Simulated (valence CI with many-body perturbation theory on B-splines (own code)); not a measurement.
E1 transitions of Lr LXXI

Method: relativistic CI+MBPT: five valence electrons over a frozen Dirac-Fock core [Ar] 3d10, radial functions for each j: 9 s, 9 p, 8 d, 6 f, 3 g, 1 h, with the one-electron correlation potential Σ1, the two-electron term Σ2, the three-electron term Σ3, Breit, model QED; selected CI, second order for the rest (own B-spline code, finite nucleus).

No measured spectrum was set against this ion. As an estimate, large intervals hold to a few tenths of a per cent, small ones and those within an open d or f shell to about a per cent. Among the levels kept, up to 550 cm⁻¹ of a level comes from second order outside the variational space, and about a tenth of that is noise between levels of different J, which matters for small intervals.

Lines 1 to 50 of 228 in falling wavelength, among levels below 92.918 Ry, chosen from the strongest by gf and those to the six lowest levels. Wavelengths and rates use the calculated energies. Electric multipoles are in the length gauge, E1 and E2 with the static RPA response of the core. Weak lines are less certain than strong ones. Lines between different terms over intervals too small for the method are left out, as are lines whose strength nearly cancels.

Levels are named by their leading jj configuration (3d3/2^4 stands for four electrons in 3d with j = 3/2), which in mixed levels can hold well under half, so a name can repeat and another be missing. Letters in brackets count levels of one name in rising energy.

| λ vac (nm) | Upper | Lower | A (s⁻¹) | S (a.u.) with core polarisation | S without |
| --- | --- | --- | --- | --- | --- |
| 8.437 | (4s 4p1/2^2 4p3/2 4d3/2) J=5/2 [a] | (4s^2 4p1/2 4p3/2 4d3/2) J=3/2 [b] | 8.60e+09 | 1.53e-02 | 1.61e-02 |
| 7.756 | (4s 4p1/2^2 4p3/2 4d3/2) J=7/2 | (4s^2 4p1/2 4p3/2 4d3/2) J=5/2 [b] | 2.28e+10 | 4.20e-02 | 4.42e-02 |
| 7.316 | (4s 4p1/2^2 4p3/2 4d3/2) J=3/2 [b] | (4s^2 4p1/2 4p3/2 4d3/2) J=1/2 [b] | 8.92e+09 | 6.89e-03 | 7.24e-03 |
| 7.270 | (4s 4p1/2^2 4p3/2 4d3/2) J=3/2 [b] | (4s^2 4p1/2 4p3/2 4d3/2) J=3/2 [b] | 2.03e+10 | 1.54e-02 | 1.62e-02 |
| 7.203 | (4s 4p1/2^2 4p3/2 4d5/2) J=9/2 | (4s^2 4p1/2 4p3/2 4d5/2) J=9/2 | 2.52e+10 | 4.64e-02 | 4.88e-02 |
| 7.183 | (4s 4p1/2^2 4p3/2 4d5/2) J=7/2 [a] | (4s^2 4p1/2 4p3/2 4d5/2) J=7/2 [b] | 1.57e+10 | 2.29e-02 | 2.41e-02 |
| 7.089 | (4s 4p1/2^2 4p3/2 4d3/2) J=5/2 [a] | (4s^2 4p1/2 4p3/2 4d3/2) J=7/2 | 7.42e+09 | 7.83e-03 | 8.23e-03 |
| 7.064 | (4s 4p1/2^2 4p3/2 4d5/2) J=7/2 [a] | (4s^2 4p1/2 4p3/2 4d5/2) J=5/2 [b] | 2.19e+10 | 3.05e-02 | 3.21e-02 |
| 7.009 | (4s 4p1/2^2 4p3/2^2) J=5/2 | (4s^2 4p1/2 4p3/2^2) J=5/2 | 2.84e+10 | 2.90e-02 | 3.05e-02 |
| 6.960 | (4s 4p1/2^2 4p3/2 4d3/2) J=1/2 [b] | (4s^2 4p1/2 4p3/2 4d3/2) J=1/2 [b] | 2.83e+10 | 9.41e-03 | 9.89e-03 |
| 6.827 | (4s 4p1/2^2 4p3/2 4d5/2) J=9/2 | (4s^2 4p1/2 4p3/2 4d5/2) J=7/2 [a] | 4.57e+10 | 7.18e-02 | 7.55e-02 |
| 6.810 | (4s 4p1/2^2 4p3/2 4d3/2) J=5/2 [b] | (4s^2 4p1/2 4p3/2 4d3/2) J=5/2 [b] | 2.15e+10 | 2.01e-02 | 2.11e-02 |
| 6.808 | (4s 4p1/2^2 4p3/2 4d3/2) J=5/2 [a] | (4s^2 4p1/2 4p3/2 4d3/2) J=3/2 [a] | 1.13e+10 | 1.05e-02 | 1.11e-02 |
| 6.797 | (4s 4p1/2^2 4p3/2 4d5/2) J=5/2 [a] | (4s^2 4p1/2 4p3/2 4d5/2) J=5/2 [a] | 3.55e+10 | 3.30e-02 | 3.47e-02 |
| 6.776 | (4s 4p1/2^2 4p3/2 4d3/2) J=3/2 [a] | (4s^2 4p1/2 4p3/2 4d3/2) J=3/2 [a] | 2.74e+10 | 1.68e-02 | 1.77e-02 |
| 6.776 | (4s 4p1/2^2 4p3/2 4d5/2) J=7/2 [b] | (4s^2 4p1/2 4p3/2 4d5/2) J=7/2 [b] | 1.30e+10 | 1.59e-02 | 1.67e-02 |
| 6.753 | (4s 4p1/2^2 4p3/2 4d3/2) J=1/2 [a] | (4s^2 4p1/2 4p3/2 4d3/2) J=1/2 [a] | 4.22e+10 | 1.28e-02 | 1.35e-02 |
| 6.752 | (4s 4p1/2^2 4p3/2 4d3/2) J=1/2 [a] | (4s^2 4p1/2 4p3/2 4d3/2) J=3/2 [a] | 1.90e+10 | 5.76e-03 | 6.05e-03 |
| 6.748 | (4s 4p1/2^2 4p3/2 4d3/2) J=5/2 [a] | (4s^2 4p1/2 4p3/2 4d3/2) J=5/2 [a] | 3.54e+10 | 3.22e-02 | 3.39e-02 |
| 6.747 | (4s 4p1/2^2 4p3/2 4d3/2) J=7/2 | (4s^2 4p1/2 4p3/2 4d3/2) J=7/2 | 3.67e+10 | 4.46e-02 | 4.68e-02 |
| 6.735 | (4s^2 4p1/2 4p3/2^2) J=3/2 | (4s^2 4p1/2^2 4d5/2) J=5/2 | 4.68e+06 | 2.83e-06 | 3.03e-06 |
| 6.716 | (4s 4p1/2^2 4p3/2 4d3/2) J=3/2 [a] | (4s^2 4p1/2 4p3/2 4d3/2) J=5/2 [a] | 2.98e+10 | 1.78e-02 | 1.87e-02 |
| 6.708 | (4s 4p1/2^2 4p3/2^2) J=5/2 | (4s^2 4p1/2 4p3/2^2) J=3/2 | 4.03e+10 | 3.61e-02 | 3.79e-02 |
| 6.684 | (4s 4p1/2^2 4p3/2 4d5/2) J=5/2 [a] | (4s^2 4p1/2 4p3/2 4d5/2) J=3/2 [a] | 4.54e+10 | 4.01e-02 | 4.21e-02 |
| 6.670 | (4s 4p1/2^2 4p3/2 4d5/2) J=7/2 [b] | (4s^2 4p1/2 4p3/2 4d5/2) J=5/2 [b] | 2.11e+10 | 2.47e-02 | 2.59e-02 |
| 6.608 | (4s 4p1/2^2 4p3/2 4d5/2) J=1/2 | (4s^2 4p1/2 4p3/2 4d5/2) J=3/2 [b] | 7.59e+10 | 2.16e-02 | 2.27e-02 |
| 6.553 | (4s 4p1/2^2 4p3/2 4d5/2) J=3/2 [b] | (4s^2 4p1/2 4p3/2 4d5/2) J=1/2 | 3.96e+10 | 2.20e-02 | 2.31e-02 |
| 6.520 | (4s 4p1/2^2 4p3/2^2) J=1/2 | (4s^2 4p1/2 4p3/2^2) J=1/2 | 9.10e+10 | 2.49e-02 | 2.62e-02 |
| 6.486 | (4s 4p1/2^2 4p3/2 4d5/2) J=3/2 [b] | (4s^2 4p1/2 4p3/2 4d5/2) J=3/2 [b] | 5.33e+10 | 2.87e-02 | 3.02e-02 |
| 6.461 | (4s 4p1/2^2 4p3/2^2) J=3/2 | (4s^2 4p1/2 4p3/2^2) J=1/2 | 1.06e+08 | 5.66e-05 | 5.87e-05 |
| 6.457 | (4s^2 4p1/2 4p3/2^2) J=5/2 | (4s^2 4p1/2^2 4d5/2) J=5/2 | 5.94e+06 | 4.74e-06 | 5.10e-06 |
| 6.440 | (4s 4p1/2^2 4p3/2 4d5/2) J=3/2 [a] | (4s^2 4p1/2 4p3/2 4d5/2) J=5/2 [a] | 6.57e+10 | 3.46e-02 | 3.64e-02 |
| 6.437 | (4s 4p1/2^2 4p3/2 4d3/2) J=7/2 | (4s^2 4p1/2 4p3/2 4d3/2) J=5/2 [a] | 8.04e+09 | 8.46e-03 | 8.90e-03 |
| 6.355 | (4s 4p1/2^2 4p3/2 4d5/2) J=7/2 [a] | (4s^2 4p1/2 4p3/2 4d5/2) J=9/2 | 3.00e+10 | 3.04e-02 | 3.19e-02 |
| 6.338 | (4s 4p1/2^2 4p3/2 4d5/2) J=3/2 [a] | (4s^2 4p1/2 4p3/2 4d5/2) J=3/2 [a] | 1.79e+10 | 9.02e-03 | 9.48e-03 |
| 6.225 | (4s 4p1/2^2 4p3/2 4d5/2) J=5/2 [b] | (4s^2 4p1/2 4p3/2 4d5/2) J=7/2 [b] | 9.22e+10 | 6.58e-02 | 6.91e-02 |
| 6.135 | (4s 4p1/2^2 4p3/2 4d5/2) J=5/2 [b] | (4s^2 4p1/2 4p3/2 4d5/2) J=5/2 [b] | 3.26e+10 | 2.23e-02 | 2.34e-02 |
| 6.101 | (4s 4p1/2^2 4p3/2^2) J=3/2 | (4s^2 4p1/2 4p3/2^2) J=5/2 | 1.05e+11 | 4.71e-02 | 4.95e-02 |
| 6.060 | (4s 4p1/2^2 4p3/2 4d5/2) J=7/2 [a] | (4s^2 4p1/2 4p3/2 4d5/2) J=7/2 [a] | 1.40e+10 | 1.23e-02 | 1.29e-02 |
| 6.034 | (4s 4p1/2^2 4p3/2 4d5/2) J=7/2 [b] | (4s^2 4p1/2 4p3/2 4d5/2) J=9/2 | 6.83e+10 | 5.93e-02 | 6.22e-02 |
| 6.028 | (4s 4p1/2^2 4p3/2 4d3/2) J=3/2 [b] | (4s^2 4p1/2 4p3/2 4d3/2) J=1/2 [a] | 1.69e+10 | 7.31e-03 | 7.66e-03 |
| 6.019 | (4s 4p1/2^2 4p3/2 4d3/2) J=5/2 [b] | (4s^2 4p1/2 4p3/2 4d3/2) J=7/2 | 1.01e+11 | 6.49e-02 | 6.81e-02 |
| 5.980 | (4s 4p1/2^2 4p3/2 4d3/2) J=3/2 [b] | (4s^2 4p1/2 4p3/2 4d3/2) J=5/2 [a] | 5.56e+10 | 2.35e-02 | 2.46e-02 |
| 5.920 | (4s 4p1/2^2 4p3/2^2) J=1/2 | (4s^2 4p1/2 4p3/2^2) J=3/2 | 6.16e+08 | 1.26e-04 | 1.31e-04 |
| 5.871 | (4s 4p1/2^2 4p3/2^2) J=3/2 | (4s^2 4p1/2 4p3/2^2) J=3/2 | 3.52e+10 | 1.41e-02 | 1.48e-02 |
| 5.832 | (4s 4p1/2^2 4p3/2 4d5/2) J=3/2 [b] | (4s^2 4p1/2 4p3/2 4d5/2) J=5/2 [a] | 2.10e+10 | 8.22e-03 | 8.62e-03 |
| 5.815 | (4s 4p1/2^2 4p3/2 4d3/2) J=5/2 [b] | (4s^2 4p1/2 4p3/2 4d3/2) J=3/2 [a] | 9.19e+09 | 5.35e-03 | 5.60e-03 |
| 5.784 | (4s 4p1/2^2 4p3/2 4d3/2) J=1/2 [b] | (4s^2 4p1/2 4p3/2 4d3/2) J=3/2 [a] | 8.06e+10 | 1.54e-02 | 1.61e-02 |
| 5.768 | (4s 4p1/2^2 4p3/2 4d5/2) J=7/2 [b] | (4s^2 4p1/2 4p3/2 4d5/2) J=7/2 [a] | 3.20e+10 | 2.43e-02 | 2.55e-02 |
| 5.319 | (4s 4p1/2^2 4p3/2 4d3/2) J=5/2 [a] | (4s 4p1/2^2 4p3/2^2) J=3/2 | 1.70e+10 | 7.58e-03 | 7.94e-03 |

The calculation behind this took 3.9 min of wall time on one thread of Arm Neoverse V1. The host was shared with other jobs, which can slow a run.
